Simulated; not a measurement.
Charge is removed step by step from the 5p (averaged over the sub-levels emptied) level of the lanthanum ion La2+, starting from [Xe] 5d1. Calculated with a radial shooting solver on a logarithmic mesh with Libxc functionals: Dirac Kohn-Sham, PBEsol, spin-unpolarised, spherical densities, point nucleus; open shells are shared between the two j in proportion to 2j + 1. At the starting occupation the eigenvalue is -34.982 eV. Estimate the energy to remove one whole electron from this level, the eigenvalue at the end, and how far E(n) bends from a straight line.

Answer. Delta-SCF 40.655 eV; final eigenvalue -46.456 eV; the deviation from the straight line is -1.435 eV at 0.5 electron removed, the largest on the grid computed. Slater's transition state (half an electron removed) gives 40.624 eV. Integrating minus the eigenvalue over the occupation (Janak's theorem) gives 40.655 eV. The mean slope of the eigenvalue, de/dn, is 11.5 eV per electron.

Cost: 9 timed runs behind this took 0.16 to 0.17 s of wall time each (median 0.16 s), on one thread (processor not recorded).
